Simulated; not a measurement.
Species: cyclopentaneselenol, C5H10Se, charge 0, multiplicity 1. 
Coordinates optimised at B3LYP-D3(BJ)/def2-TZVP:
```xyz
16

Se     1.4327     0.8415    -0.1560
C     -0.0033    -0.4865     0.1272
C     -0.9059    -0.7484    -1.0742
C     -2.1188    -1.4549    -0.4465
C     -2.2492    -0.8575     0.9814
C     -0.9755    -0.0079     1.2080
H      2.1346     0.0633    -1.1903
H      0.4825    -1.4100     0.4438
H     -1.2006     0.2064    -1.5160
H     -0.4188    -1.3364    -1.8526
H     -1.9339    -2.5291    -0.3887
H     -3.0236    -1.3195    -1.0390
H     -2.3254    -1.6510     1.7252
H     -3.1455    -0.2454     1.0809
H     -0.5663    -0.1093     2.2126
H     -1.1978     1.0509     1.0514
```
Charge 0, spin multiplicity 1.

Quantity: atomisation energy (electronic, to ground-state atoms), in kJ/mol. Correlated levels leave the core frozen unless marked. Open shells are spin-unrestricted. Spin-orbit coupling is left out. Frozen are the shells of the preceding noble gas and the d and f shells that filled before the atom's block. No relativistic terms. The coupled-cluster limit lacks core correlation, which all-electron functionals hold. Basis-set limits of correlation are two-point, X^-3; Hartree-Fock from the larger set.

```tsv
level	program	atomisation energy (kJ/mol)	minus last row
HF/cc-pVDZ	unnamed code	4623.8	-1662.6
PBE-D4/def2-TZVPD	unnamed code + dftd4	6427.6	141.2
PBE0/def2-QZVPP	unnamed code	6325.8	39.4
BHLYP/def2-TZVPD	unnamed code	6093.8	-192.6
r2SCAN0-D4/def2-TZVPD	unnamed code + dftd4	6250.7	-35.7
LC-wPBE-D3(BJ)/def2-TZVPD	unnamed code + dftd3	6323.0	36.6
wB97M-V/def2-TZVPD	unnamed code	6297.2	10.8
B2GP-PLYP-D3(BJ)/def2-TZVPD	unnamed code + dftd3	6217.7	-68.7
B2GP-PLYP-D4/def2-TZVPD	unnamed code + dftd4	6209.5	-76.9
PBE-QIDH/def2-TZVPD	unnamed code	6277.7	-8.7
MP2/cc-pVDZ	unnamed code	5929.5	-356.9
CCSD/aug-cc-pVDZ	unnamed code	5847.2	-439.2
CCSD/CBS(cc-pVTZ,cc-pVQZ)	unnamed code	6190.2	-96.2
CCSD(T)/STO-3G	unnamed code	6629.9	343.5
CCSD(T)/CBS(cc-pVTZ,cc-pVQZ)	unnamed code	6286.4	0.0
```
